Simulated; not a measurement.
Reactions of `C#[C][ZnH]`.

Computed with an electronic-structure code on PBE0-D4/def2-TZVP structures; ΔE is electronic, products minus reactants. CCSD(T)/CBS adds triple-zeta CCSD(T) − MP2 to the extrapolated MP2 energy (def2 sets, frozen cores). This one scheme is used for every species, atoms too. Open shells (•) are unrestricted, without spin–orbit coupling. Spin–orbit coupling would lower the free atoms: a little for C. Bonds to Ge, Zn are less sure, by a few kJ/mol each and by 10 to 20 or more in all where they break to atoms, as the def2 sets lack core-valence functions. Scalar relativity is left out up to krypton. Each species was taken in one conformer, which may not be the lowest.

**Question.** Order these by ΔE at CCSD(T)/CBS, lowest first. (Estimate.)
A. `C#[C][ZnH]` → 2 C• + 2 H• + Zn (atom)
B. `C#[C][ZnH]` + `[OH][GeH3]` → `[ZnH][O][GeH3]` + `C#C`
C. `C#[C][ZnH]` + H–F → `[F][ZnH]` + `C#C`
D. `C#[C][ZnH]` + `F[Si]Cl` → `C#[C][Zn][F]` + `[SiH]Cl`
E. `C#[C][ZnH]` + `BS` → `BSC#C` + `[ZnH2]`
F. `C#[C][ZnH]` + H₂S → `C#CS` + `[ZnH2]`
G. `C#[C][ZnH]` + H₂ → `[ZnH2]` + `C#C`

**Answer.** C (-38.3 kJ/mol), B (-17.7 kJ/mol), G (+34.7 kJ/mol), F (+98.6 kJ/mol), D (+111.4 kJ/mol), E (+135.3 kJ/mol), A (+1701.3 kJ/mol).

Largest T1 diagnostic: 0.018, for `[F][ZnH]`.

Wall-clock times of runs on species here (2 to 7 atoms): PBE0-D4/def2-TZVP relaxation (15 runs), 0.15 to 45 s each; PBE0-D4/def2-TZVP vibrational analysis (14 runs), 0.15 s to 1.7 min each. They ran on 2 to 4 threads of various AMD EPYC, Arm Neoverse and Intel Xeon processors (where recorded). Some hosts were shared with other jobs. The program was a development build.
